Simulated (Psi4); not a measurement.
Input for Psi4:
```
memory 2 GB

molecule {
0 1
Si    0.07288990   -0.05166997    0.94297054
Cl    1.18720283   -1.08135705   -0.42278007
S    -1.20173488    1.09506596   -0.41025631
H    -1.97514863    1.58539415    0.54977440
}

set {
  basis def2-svpd
}

energy('pbe')
print_variables()
```

### Question
Predict the nuclear repulsion energy from PBE/def2-SVPD (Psi4).

### Answer
171.7960 Eh

### Question
Estimate the total energy that PBE/def2-SVPD returns for this input.

### Answer
-1147.6796 Eh
